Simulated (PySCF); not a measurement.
Substituent chemical shifts

Parent skeleton `[CH:1]#[C:2][C:3](=[O:4])[OH:5]`; one hydrogen on atom 1 is replaced by X. Hydrogens on one atom are averaged.

[PySCF 2.14.0 with density-fitted response routines: σ from GIAO-PBE0/pcSseg-1; structure optimised with GFN2-xTB; no solvent model; a single conformation; one averaged value for each set of equivalent atoms; no relativistic terms]

Chemical shifts δ = σref − σ; ¹³C (σ = 186.93 ppm) against TMS; ¹⁷O (σ = 336.08 ppm) against H2O, all at this level.

Parent (X = H): C1 84.6, C2 77.9, C3 157.2, O4 460.8, O5 217.6 ppm. Effects are Δδ = δ(X) − δ(H), positive for deshielding.

(1) Give Δδ (ppm) for X = allyl, nPr, CN, CF3, tBu.

(2) Which position responds most, and to which substituents?

## Answers

(1) 
```csv
X,SMILES,C1,C2,C3,O4,O5
allyl,C=CCC#CC(=O)O,+11.1,+1.9,+1.0,-7.0,-1.2
nPr,CCCC#CC(=O)O,+14.8,+1.5,+1.3,-7.0,-0.9
CN,N#CC#CC(=O)O,-15.8,-4.8,-1.1,+13.8,-0.6
CF3,O=C(O)C#CC(F)(F)F,-6.0,+4.8,-1.7,+5.4,-3.4
tBu,CC(C)(C)C#CC(=O)O,+22.0,+0.0,+1.4,-6.8,-0.9
```

(2) C1: from -15.8 ppm with CN to +22.0 ppm with tBu.

Unscaled 17O shifts of doubly bonded oxygen tend to come out too high, by tens of ppm or more. Experimental scales use liquid or dissolved standards, which lie at an offset from isolated H2O (liquid H2O: subtract about 36 ppm).

Cost: 6 timed runs behind this (PBE0/pcSseg-1 NMR shielding; inputs of 7 to 19 atoms) took 5.9 to 42 s of wall time each (median 17 s), on one thread of various AMD EPYC, Arm Neoverse and Intel Xeon processors (where recorded). Some hosts were shared, so the times are rough.
